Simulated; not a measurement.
**A basis-limit estimate, worked out**

An elementary step of C2H9FSi, singlet (C₂H₈Si (C[SiH2]C) + HF → C₂H₇FSi (C[SiH](C)F) + H₂; bonds formed: Si1–F7, H2–H6; bonds broken: Si1–H2, H6–F7). “Start” is the structure reached by relaxing down from the saddle towards the reactants; PBE0-D4/def2-TZVP structures. The saddle:

Si1  (0.168, 0.277, 0.414)
H2  (1.625, -0.567, 0.042)
C3  (-0.559, -1.436, 0.694)
C4  (-0.543, 0.970, -1.155)
H5  (-0.150, 0.988, 1.675)
H6  (1.962, 0.331, 0.125)
F7  (1.752, 1.488, 0.363)
H8  (-0.448, -2.084, -0.179)
H9  (-1.627, -1.337, 0.917)
H10  (-0.091, -1.933, 1.548)
H11  (-0.297, 2.025, -1.274)
H12  (-0.161, 0.426, -2.023)
H13  (-1.630, 0.853, -1.147)
(Å)

Program: an electronic-structure code. Basis: def2-TZVPP and def2-QZVPP. Cores are frozen in the correlated methods.

Energies in eV:

| quantity | saddle | start |
| --- | --- | --- |
| Hartree–Fock, triple zeta (X = 3) | -12772.24986 | -12774.38070 |
| Hartree–Fock, quadruple zeta (X = 4) | -12772.74035 | -12774.86235 |
| MP2 correlation, X = 3 | -21.55286 | -20.92702 |
| MP2 correlation, X = 4 | -23.14846 | -22.50718 |
| CCSD(T) correlation, X = 3 | -23.55538 | -22.99683 |

(1) Work out the barrier at the basis limit: extrapolate Hartree–Fock as E(X) = E∞ + A exp(−7.88 √X) and the MP2 correlation as E(X) = E∞ + B X^−2.97 (the exponents that Neese and Valeev fitted for def2-TZVPP and QZVPP), then add CCSD(T) − MP2 in triple zeta.

No T1 diagnostic of these runs exceeds 0.012.

## Answers

(1) Each step is linear, so take the differences first (saddle − start): Hartree–Fock 2.13084 (X = 3) and 2.12200 (X = 4); MP2 correlation -0.62584 and -0.64128; CCSD(T) correlation -0.55855.
Two points give E∞ = E(4) + w [E(4) − E(3)], with w = 1/(exp(7.88 (2 − √3)) − 1) = 0.1377 for Hartree–Fock and w = 1/((4/3)^2.97 − 1) = 0.7407 for the correlation.
Hartree–Fock: 2.12200 + 0.1377 × (-0.00884) = 2.1208 eV.
MP2 correlation: -0.64128 + 0.7407 × (-0.01544) = -0.6527 eV.
CCSD(T) − MP2: -0.55855 − (-0.62584) = 0.0673 eV.
Sum: 2.1208 + (-0.6527) + 0.0673 = 1.5354 eV, or 35.41 kcal/mol. Plain CCSD(T) in triple zeta gives 1.5723 eV, so the larger basis shifts the result by -0.0369 eV.

For scale, one of the runs: CCSD(T)/def2-TZVPP, 261 basis functions, launched by `dft run in.yaml --threads 4 --pin off --events-out ev --progress --plain --max-ram 9574MiB`. Time: 4 min of wall clock on 4 CPU threads of an Arm Neoverse N1; the host was shared. Peak host memory: 6.3 GiB.
